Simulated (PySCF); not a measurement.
**Assignment exercise: C5H9NOSi**

Bonds (- single, = double, # triple, : aromatic): C1-O2, O2-Si3, Si3-N4, N4:C5, C5:C6, C6:C7, C7:C8, C8:N4. C1 carries H9, H10, H11; Si3 carries H12, H13; C5 carries H14; C6 carries H15; C7 carries H16; C8 carries H17.

[PySCF: σ from GIAO-PBE0/pcSseg-1; geometry: GFN2-xTB; one conformer; no solvent; relativity neglected; fast rotation and ring inversion assumed for equivalent nuclei]

Shifts are taken against calculated references (same method and geometry level): ¹³C and ¹H vs TMS.

Question: Assign these signals to the numbered atoms. ¹³C{¹H} NMR (computed): δ 124.0, 117.8, 53.3.

Answer: 
124.0 → C5/C8, aromatic CH next to a ring nitrogen
117.8 → C6/C7, aromatic CH
53.3 → C1, methyl carbon bonded to O: pulled downfield by the heteroatom

Question: Assign these signals to the numbered atoms. ¹H NMR (400 MHz, computed): δ 6.74 (m, 2H), 6.66 (m, 2H), 5.32 (s, 2H), 4.00 (s, 3H).

Answer: 
```tsv
δ (ppm)	atoms	environment	reason
6.74	H14/H17	hydrogen on an aromatic CH next to a ring nitrogen	it sits in the deshielding region of the aromatic ring current
6.66	H15/H16	hydrogen on an aromatic CH	aromatic region
5.32	H12/H13	hydrogen on a silicon bonded to N, O	–
4.00	H9/H10/H11	hydrogen on a methyl carbon bonded to O	its carbon carries O, an electronegative neighbour
```

H14/H17 and H15/H16 lie closer than the usual error of such a calculation, so a measured spectrum could show them in the other order.

Shifts are as computed. Against solution values, carbons near 30 ppm lie about +3 ppm off and those near 130 ppm about +5 ppm. Of 1309 compounds with measured shifts, 239 miss one by over three times the rms of a fit or turn the order of signals round; such compounds aren't used in these exercises. Multiplicities follow the n + 1 count of equivalent neighbours, as no J values were calculated; m marks all less simple cases, F and P coupling included.

Cost: the PBE0/pcSseg-1 NMR shielding run behind this (17 atoms in its input) took 54 s of wall time on one thread of Arm Neoverse N1, with a peak memory of 0.83 GiB. The host was shared with other jobs.
